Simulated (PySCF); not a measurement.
Computed vibrations of [Tm(OCH3)2]+

[Tm(OCH3)2]+ (singlet in the valence; each metal's 4f electrons, 12 of them, lie in its core potential, out of spins and levels). PySCF 2.14.0, RKS PBE0, Tm lcecp-1-SVP with ECP58, O def2-SVP, C def2-SVP, H def2-SVP; non-relativistic Hamiltonian with scalar-relativistic core potentials where named; density fitting; no spin-orbit coupling. Central differences of gradients.

```xyz
11

Tm    0.0000    0.0000   -0.4187
O     1.6111    0.0075    0.6367
C     2.6111    0.0091    1.6225
H     3.5861   -0.2305    1.1707
H     2.6780    1.0002    2.0975
H     2.3883   -0.7379    2.4001
O    -1.6111   -0.0075    0.6367
C    -2.6111   -0.0091    1.6225
H    -3.5861    0.2305    1.1707
H    -2.6780   -1.0002    2.0975
H    -2.3883    0.7379    2.4001
```

Run from Python with OMP_NUM_THREADS=2. Where DIIS fails, smearing, a level shift and second-order steps follow.
It took 2.7 min on 2 threads of Intel(R) Xeon(R) Platinum 8488C (Sapphire Rapids), on a shared host.

Task: What are the harmonic wavenumbers and infrared intensities?

Result: Modes are labelled in C2; negative numbers are unstable modes, those under 60 cm⁻¹ near the noise; a finer grid moves soft modes by up to 10 cm⁻¹.
| cm⁻¹ | km/mol | symmetry |
| --- | --- | --- |
| -39 | – | b |
| -38 | – | a |
| 58 | 0.0 | a |
| 173 | 23.0 | b |
| 190 | 0.0 | a |
| 228 | 74.5 | b |
| 258 | 33.5 | a |
| 505 | 92.3 | b |
| 506 | 4.9 | a |
| 1169 | 8.8 | b |
| 1171 | 5.0 | b |
| 1171 | 9.2 | a |
| 1172 | 0.6 | a |
| 1188 | 537.6 | b |
| 1223 | 201.7 | a |
| 1465 | 12.7 | b |
| 1466 | 0.5 | a |
| 1467 | 4.2 | b |
| 1468 | 9.1 | a |
| 1470 | 22.8 | b |
| 1470 | 2.4 | a |
| 3049 | 46.3 | b |
| 3050 | 23.7 | a |
| 3155 | 17.4 | b |
| 3155 | 0.2 | a |
| 3156 | 7.4 | b |
| 3157 | 9.2 | a |

Task: Is this a minimum?

Result: Probably not: 2 unstable, though so soft as to be near the noise; the lowest moves the atoms so:
```
Tm   0.00  0.01  0.00
O    0.00 -0.01  0.00
C    0.00 -0.02  0.00
H   -0.07 -0.42  0.07
H    0.28  0.09 -0.27
H   -0.21  0.26  0.21
O    0.00 -0.01  0.00
C    0.00 -0.02  0.00
H   -0.07 -0.42 -0.07
H    0.28  0.09  0.27
H   -0.21  0.26 -0.21
```

An lcecp potential fixes the number of 4f electrons, so in runs with it no electron can move into or out of that shell.
